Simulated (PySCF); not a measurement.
## Cr(CO)6: computed shieldings and shifts

Cr(CO)6, C6CrO6, point group Oh.

Geometry:
| atom | x (Å) | y (Å) | z (Å) |
| --- | --- | --- | --- |
| Cr1 | 0.000 | -0.001 | 0.001 |
| C2 | -0.008 | -0.003 | 1.888 |
| O3 | -0.014 | -0.003 | 3.030 |
| C4 | 0.008 | 0.003 | -1.887 |
| O5 | 0.013 | 0.007 | -3.029 |
| C6 | 1.888 | 0.009 | 0.007 |
| O7 | 3.029 | 0.016 | 0.010 |
| C8 | -1.888 | -0.010 | -0.008 |
| O9 | -3.029 | -0.014 | -0.015 |
| C10 | -0.008 | 1.887 | 0.005 |
| O11 | -0.013 | 3.028 | 0.007 |
| C12 | 0.008 | -1.889 | -0.004 |
| O13 | 0.013 | -3.030 | -0.006 |

GIAO calculations in PySCF on the PBE0-D3(BJ)/def2-SVP structure: isolated species, non-relativistic, equivalent atoms averaged; basis pcSseg-1 (pcSseg-2 on Cr).

**Question.** Give the isotropic shieldings (ppm) with PBE0.

**Answer.** 
```tsv
atoms	environment	PBE0
Cr1	Cr bonded to 6 C	-804
O3/O5/O7/O9/O11/O13	oxygen bonded to C	-98.2
C2/C4/C6/C8/C10/C12	carbon bonded to Cr, O	-41.7
HOMO–LUMO gap (eV)	–	6.09
```

**Question.** And the chemical shifts, against references computed in the same way?

**Answer.** 
```tsv
atoms	nucleus, reference	PBE0
Cr1	53Cr, CrO4 2-	-2089
O3/O5/O7/O9/O11/O13	17O, H2O	432.8
C2/C4/C6/C8/C10/C12	13C, TMS	226.2
```

Unscaled 17O shifts of doubly bonded oxygen tend to come out too high, by tens of ppm or more. Experimental scales use liquid or dissolved standards, which lie at an offset from isolated H2O (liquid H2O: subtract about 36 ppm).

The PySCF run behind this (13 atoms in its input) took 91 s (wall time) on one thread (processor not recorded).
